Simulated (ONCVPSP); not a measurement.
# Sc (Z = 21): ONCV pseudisation with PBE, scalar-relativistic reference atom.

Sc (Z = 21), optimised norm-conserving Vanderbilt (ONCV), made with ONCVPSP 4.0.1 (PBE, scalar-relativistic). Core [Ne] 3s2, reference 3p6 3d1 4s2. Waves: 4s: rc 1.05 bohr, ncon 3, nbas 6, qcut 6.7 1/bohr, 2 projectors, debl 3 Ha; 3p: rc 1.70 bohr, ncon 4, nbas 8, qcut 7.8 1/bohr, 2 projectors, debl 2.4 Ha; 3d: rc 2.30 bohr, ncon 4, nbas 9, qcut 5.9 1/bohr, 2 projectors, debl 1.5 Ha; f scattering state at 0.26 Ha: rc 2.15 bohr, ncon 4, nbas 8, qcut 4.7 1/bohr, 1 projector. Local part: polynomial inside 0.95 bohr (lpopt 5, dvloc0 0 Ha). Core correction: polynomial model core, fcfact 0.65.

**Question.** Is a potential produced?

**Answer.** No. ONCVPSP 4.0.1 stopped with "oncvpsp: lschvkbb ERROR 1 0 100": the bound-state solver with the separable projectors failed. The 4s radius of 1.05 bohr lies inside the outermost node of the all-electron wave at 1.33 bohr.

Time and hardware: the ONCVPSP run behind this lasted 1.1 s of wall time on one thread (processor not recorded).
